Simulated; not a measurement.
Program: an electronic-structure code.

Input:

```yaml
accuracy: low
crystal:
  lattice:
    - [11.518769, 0.0, 0.0]
    - [3.83959, 6.650365, 0.0]
    - [0.0, 0.0, 18.128765]
  atoms:
    - { symbol: H, position: [0.1111111, 0.1666667, 0.055161] }
    - { symbol: H, position: [0.4444444, 0.1666667, 0.055161] }
    - { symbol: H, position: [0.7777778, 0.1666667, 0.055161] }
    - { symbol: H, position: [0.1111111, 0.6666667, 0.055161] }
    - { symbol: H, position: [0.4444444, 0.6666667, 0.055161] }
    - { symbol: H, position: [0.7777778, 0.6666667, 0.055161] }
    - { symbol: Si, position: [0.1111111, 0.1666667, 0.1379024] }
    - { symbol: Si, position: [0.4444444, 0.1666667, 0.1379024] }
    - { symbol: Si, position: [0.7777778, 0.1666667, 0.1379024] }
    - { symbol: Si, position: [0.1111111, 0.6666667, 0.1379024] }
    - { symbol: Si, position: [0.4444444, 0.6666667, 0.1379024] }
    - { symbol: Si, position: [0.7777778, 0.6666667, 0.1379024] }
    - { symbol: Si, position: [-0.11367834, 0.32915282, 0.17100208] }
    - { symbol: Si, position: [0.22391851, 0.31922604, 0.18471504] }
    - { symbol: Si, position: [0.54848298, 0.34691039, 0.18067108] }
    - { symbol: Si, position: [-0.11478856, 0.85349841, 0.18346662] }
    - { symbol: Si, position: [0.22275209, 0.83726236, 0.17537286] }
    - { symbol: Si, position: [0.57318651, 0.81828408, 0.18532549] }
    - { symbol: Si, position: [-0.10542407, 0.3238459, 0.29218209] }
    - { symbol: Si, position: [0.23206759, 0.33658951, 0.3410168] }
    - { symbol: Si, position: [0.57011587, 0.33084779, 0.3123458] }
    - { symbol: Si, position: [-0.13061916, 0.88047021, 0.31295071] }
    - { symbol: Si, position: [0.22376988, 0.84056087, 0.30490427] }
    - { symbol: Si, position: [0.56660995, 0.80902627, 0.31738358] }
    - { symbol: Si, position: [-0.00144015, -0.00028056, 0.3512513] }
    - { symbol: Si, position: [0.32970728, -0.00149673, 0.3501067] }
    - { symbol: Si, position: [0.66260746, -0.00304163, 0.36295742] }
    - { symbol: Si, position: [-0.01970761, 0.5309911, 0.34477376] }
    - { symbol: Si, position: [0.3582566, 0.50403871, 0.35983389] }
    - { symbol: Si, position: [0.68106087, 0.48592535, 0.3442033] }
    - { symbol: F, position: [0.33303183, -0.05985073, 0.43263371] }
    - { symbol: F, position: [0.67275901, 0.011782, 0.44960677] }
    - { symbol: F, position: [-0.0808443, 0.49802528, 0.42028018] }
    - { symbol: F, position: [0.42732188, 0.4936265, 0.43749507] }
    - { symbol: F, position: [0.6953865, 0.51402993, 0.42836019] }
    - { symbol: Au, position: [0.06532798, 0.95592678, 0.47509544] }
basis:
  ecutwfc: 420.0
kpoints:
  mp_grid: { grid: [1, 2, 1] }
hamiltonian:
  xc: lda
  pseudopotentials: { kind: paw, paw: { folder: soft_1 } }
scf:
  occupations: { method: fermi_dirac, width: 0.05 }
  lower_state_search: "off"
  max_iter: 69
md:
  timestep: 0.5
  n_steps: 25
  ensemble: langevin
  temperature: 1800.0
  initial_velocities: maxwell_boltzmann
  seed: 768965
  friction: 0.005
  constraints: [{ sites: [0, 1, 2, 3, 4, 5, 6, 7, 8, 9, 10, 11] }]
```

Run as:

```bash
$ dft run input.yaml --threads 2 --pin off --max-ram 5120MiB --backend cpu --events-out ev --progress --plain --runs-dir out
```

What happens when this is run?

The input was rejected before any iteration.

```
Error: YAML parse error: error: line 58 column 13: unknown variant `langevin`, expected one of nve, nve_milne, nvt_langevin, nvt_nose_hoover, npt_langevin
  --> <input>:58:13
   |
56 |   timestep: 0.5
57 |   n_steps: 25
58 |   ensemble: langevin
   |             ^ unknown variant `langevin`, expected one of nve, nve_milne, nvt_langevin, nvt_nose_hoover, npt_langevin
59 |   temperature: 1800.0
60 |   initial_velocities: maxwell_boltzmann
```

The LDA dynamics run behind this (36 atoms in its input) lasted 0.02 s of wall time on 2 threads of Arm Neoverse V1. The host was shared, so the time is rough. The program was a development build.
